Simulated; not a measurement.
`[F][In]([F])[O]CC(F)(F)F` + `C#[C][GaH2]` → `C#[C][In]([F])[F]` + `FC(F)(F)C[O][GaH2]` at 600 K and 1 bar (redistribution).

Gas-phase electronic energies from the program, PBE0-D4/def2-TZVP geometries. CCSD(T)/CBS is the MP2 limit (def2-TZVPP, def2-QZVPP) plus CCSD(T) − MP2 in def2-TZVPP, frozen cores. def2 core potentials past Kr. For Ga, In outer-core shells are correlated without core-valence functions, which leaves a few kJ/mol of doubt a bond. Scalar relativity is left out up to krypton. One conformer a species, not always the lowest. Close contacts that the SMILES don't draw, and that count in the energies: F···In 2.52 Å in `[F][In]([F])[O]CC(F)(F)F`.

```tsv
species	CCSD(T)/CBS energy (Eh)	H − E (kJ/mol)	S (J/(mol·K))
`[F][In]([F])[O]CC(F)(F)F`	-841.32974	215.2	561.5
`C#[C][GaH2]`	-2001.76834	123.9	343.1
`C#[C][In]([F])[F]`	-466.09678	108.6	420.4
`FC(F)(F)C[O][GaH2]`	-2377.01253	231.2	490.4
```

H − E and S are ideal-gas, rigid-rotor, harmonic terms from PBE0-D4/def2-TZVP, for one conformer and one mirror image of each species. 1 Eh = 2625.50 kJ/mol, R = 8.31446 J/(mol·K).

By hand: ΔE, ΔH, ΔS and ΔG.

ΔE = (-466.09678) + (-2377.01253) − (-841.32974) − (-2001.76834) = -0.01123 Eh = -29.5 kJ/mol. Δ(H − E) = 108.6 + 231.2 − 215.2 − 123.9 = 0.7, so ΔH = -28.8 kJ/mol. ΔS = 420.4 + 490.4 − 561.5 − 343.1 = 6.2 J/(mol·K). ΔG = -28.8 − 600 × (6.2)/1000 = -32.5 kJ/mol.

By hand: the equilibrium constant, and the temperature at which ΔG would vanish if ΔH and ΔS stayed fixed.

log₁₀ K = −ΔG/(RT ln 10) = 2.8. ΔH and −TΔS have one sign here, so there is no such temperature.

The number of gas molecules stays the same, so ΔS is small and ΔH decides. A doubt of 5 kJ/mol in ΔE shifts log₁₀ K by 0.4 here. Other conformers and mirror images would add mixing entropy, several J/(mol·K) or more a flexible species. Modes under 60 cm⁻¹, often nearly free rotors, make the harmonic entropy too high. These are equilibria of isolated gas molecules and say nothing of rates. Largest T1 diagnostic: 0.017 (customary marks: 0.02 for closed shells, 0.045 for open ones).

ΔS is within the doubt of such terms, so its sign, and with it that verdict, could turn.

Wall times of runs on species here (6 to 11 atoms): PBE0-D4/def2-TZVPP single point (4 runs), 0.8 to 4.5 s each on 2 to 4 threads, plus one NVIDIA H100 GPU for one of the runs; MP2/def2-QZVPP single point (4 runs), 4.2 to 36 s each on 2 to 4 threads, plus one NVIDIA H100 GPU for one of the runs; PBE0-D4/def2-TZVP relaxation (4 runs), 4.6 s to 2 min each on 2 to 4 threads, plus one NVIDIA H100 GPU for one of the runs; PBE0-D4/def2-TZVP vibrational analysis (4 runs), 25 s to 4.6 min each on 2 to 4 threads, plus one NVIDIA H100 GPU for one of the runs. They ran on various AMD EPYC and Arm Neoverse processors. The hosts and some GPUs were shared with other jobs. The program was a development build.
